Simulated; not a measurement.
Reactions of `CB(N)[TeH]`.

Program: an electronic-structure code. Geometries: PBE0-D4/def2-TZVP. ΔE: electronic, gas phase. CBS: MP2 limit from def2 TZ/QZ plus the TZ coupled-cluster correction, frozen cores. This one scheme is used for every species. Functionals use def2-TZVPP. def2 core potentials past Kr. For Br, Te outer-core shells are correlated without core-valence functions, which leaves a few kJ/mol of doubt a bond. Scalar relativity is left out up to krypton. One conformer a species, not always the lowest.

```tsv
reaction	CCSD/CBS(def2) (kcal/mol)	PBE0-D4 (kcal/mol)	PBE-D4 (kcal/mol)
`CB(N)[TeH]` + `C[SiH2]N` → `C[SiH](N)[TeH]` + `CBN`	-4.9	-5.6	-5.5
`CB(N)[TeH]` + `[AlH2][CH2][SiH3]` → `[SiH3][CH2][AlH][TeH]` + `CBN`	-19.8	-20.1	-19.6
`CB(N)[TeH]` + CH₃OH → `COB(C)N` + H₂Te	-15.3	-14.9	-14.3
`CB(N)[TeH]` + `BN` → `BNB(C)N` + H₂Te	-5.3	-4.7	-3.9
`CB(N)[TeH]` + `O[SiH2]F` → `O[SiH](F)[TeH]` + `CBN`	-1.8	-3.3	-3.7
`CB(N)[TeH]` + `BC` → `CB[TeH]` + `CBN`	-7.0	-8.0	-9.0
`CB(N)[TeH]` + HBr → `CB(N)Br` + H₂Te	-8.7	-8.8	-8.3
```

Problem. Give the CCSD(T)/CBS values in the same order. (Best estimate.)

Solution. The calculation gave: -4.7, -19.6, -14.6, -4.6, -1.6, -7.4, -8.2 kcal/mol.

Largest T1 diagnostic: 0.013, for `CB[TeH]`.

Wall times of runs on species here (2 to 13 atoms): PBE-D4/def2-TZVPP single point (17 runs), 0.3 to 7.5 s each; PBE0-D4/def2-TZVP vibrational analysis (13 runs), 1.5 s to 2.9 min each. They ran on 2 to 4 threads of various AMD EPYC, Arm Neoverse and Intel Xeon processors (where recorded). Some hosts were shared with other jobs. The program was a development build.
